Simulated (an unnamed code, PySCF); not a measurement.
Reaction 3 R1 + R2 → P1, each structure at its B3LYP-D3(BJ)/def2-TZVP stationary point, reached from a drawn start (curvature not checked).
R1: H2O (SMILES O), charge 0, multiplicity 1.
R2: CH2O3 (SMILES O=C(O)O), charge 0, multiplicity 1.
P1, CH8O6 (SMILES O.O.O.O=C(O)O) (charge 0, multiplicity 1):
| atom | x (Å) | y (Å) | z (Å) |
|---|---|---|---|
| O | 0.9537 | -1.0339 | -1.6077 |
| C | -0.3190 | -0.8917 | -1.8326 |
| O | -1.1050 | -0.1649 | -1.2399 |
| O | -0.7118 | -1.6746 | -2.8476 |
| H | 1.2697 | -0.4492 | -0.8363 |
| H | -1.6591 | -1.5216 | -2.9669 |
| O | 0.4095 | -0.1711 | 2.6424 |
| H | -0.2331 | 0.4347 | 2.2241 |
| H | -0.0631 | -0.9880 | 2.8289 |
| O | 1.8165 | 0.4195 | 0.3442 |
| H | 1.3378 | 1.2615 | 0.3393 |
| H | 1.5469 | 0.0279 | 1.2030 |
| O | -0.7966 | 1.5493 | 0.8399 |
| H | -0.9788 | 0.9642 | 0.0699 |
| H | -1.4675 | 2.2380 | 0.8394 |

P less R. No zero-point or thermal terms. One arrangement of each flexible species, with no search for the lowest. No counterpoise correction.

Codes used: the unnamed code with Gaussian orbitals; PySCF for the D3/D4 terms. No computed number here is a measurement.

Q: One of these levels gives -1.343 eV for the reaction energy. Which one is it?
A) r2SCAN-D3(BJ)/def2-TZVPPD
B) PBE/def2-TZVPPD
C) HF/aug-cc-pVTZ

A: B, PBE/def2-TZVPPD. The others give -0.815 (HF/aug-cc-pVTZ), -1.469 (r2SCAN-D3(BJ)/def2-TZVPPD)
